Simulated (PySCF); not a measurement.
These compounds are isomers of formula C5H11NSi.

A. SMILES CC1=C[C@@H]([SiH3])NC1
B. `C(=N\[H])/[SiH2]C1CCC1`
C. SMILES C1(C)=C[C@H](C)N[SiH2]1
D. SMILES [SiH3]N(C)[C@]12C[C@H]1C2

Spectrum 1. 1H NMR (400 MHz, computed): δ 12.94 (br s, 1H), 9.36 (t, 1H), 4.43 (m, 2H), 2.53 (m, 2H), 2.29 (m, 1H), 2.21 (m, 1H), 1.97 (m, 1H), 1.76 (m, 2H). 13C{1H} NMR (computed): δ 191.0 (CH), 23.6 (CH2), 20.5 (CH2), 13.8 (CH).

Spectrum 2. 1H NMR (400 MHz, computed): δ 4.60 (s, 3H), 2.96 (s, 3H), 2.35 (m, 1H), 1.37 (m, 2H), 0.50 (m, 2H). 13C{1H} NMR (computed): δ 42.2 (CH3), 33.9 (C), 32.6 (CH2), 8.2 (CH).

Spectrum 3. 1H NMR (400 MHz, computed): δ 5.85 (d, 1H), 3.90 (m, 1H), 3.80 (m, 1H), 3.76 (m, 3H), 3.61 (m, 1H), 1.92 (s, 3H), 1.38 (br s, 1H). 13C{1H} NMR (computed): δ 145.7 (C), 134.5 (CH), 61.8 (CH2), 58.1 (CH), 16.8 (CH3).

Spectrum 4. 1H NMR (400 MHz, computed): δ 6.68 (d, 1H), 5.48 (m, 1H), 5.34 (m, 1H), 4.32 (m, 1H), 2.13 (s, 3H), 1.07 (d, 3H), -0.09 (br s, 1H). 13C{1H} NMR (computed): δ 155.0 (CH), 141.6 (C), 64.0 (CH), 28.3 (CH3), 21.4 (CH3).

[PySCF 2.14.0 with density-fitted response routines: geometry: GFN2-xTB; PBE0/pcSseg-1 with gauge-including orbitals; rapidly exchanging positions averaged; relativity neglected; a single conformation; isolated molecule]

Scale: TMS for 1H (31.72 ppm) and 13C (186.93 ppm) (reference shieldings calculated alike). Where no couplings were computed, multiplicities follow the n + 1 count of equivalent neighbours, and m marks all less simple cases (inequivalent or close neighbours, rings, F or P nearby). Shifts are as computed. Against solution values, carbons near 30 ppm lie about +3 ppm off and those near 130 ppm about +5 ppm. Of 1309 compounds with measured shifts, 239 miss one by over three times the rms of a fit or turn the order of signals round; such compounds aren't used in these exercises. OH and NH positions are gas-phase values without hydrogen bonding to other molecules.

Task: Which spectrum belongs to which compound?

Result: 1–B, 2–D, 3–A, 4–C.

- Spectrum 1 (B): 4 13C signals; δC 23.6 is an sp3 CH2 in a ring; δC 20.5 is an sp3 CH2 in a ring.
- Spectrum 2 (D): 4 13C signals; δC 42.2 is a methyl carbon bonded to N; δC 33.9 is a three-membered-ring carbon.
- Spectrum 3 (A): 5 13C signals; δC 145.7 is a fully substituted alkene carbon; δC 134.5 is an alkene CH.
- Spectrum 4 (C): 5 13C signals; δC 155.0 is an alkene CH; δC 141.6 is a fully substituted alkene carbon.

Timing: 4 timed runs behind this (PBE0/pcSseg-1 NMR shielding; inputs of 18 atoms) needed 23 to 72 s of wall time each, on one thread of various AMD EPYC and Arm Neoverse processors. The hosts were shared with other jobs.
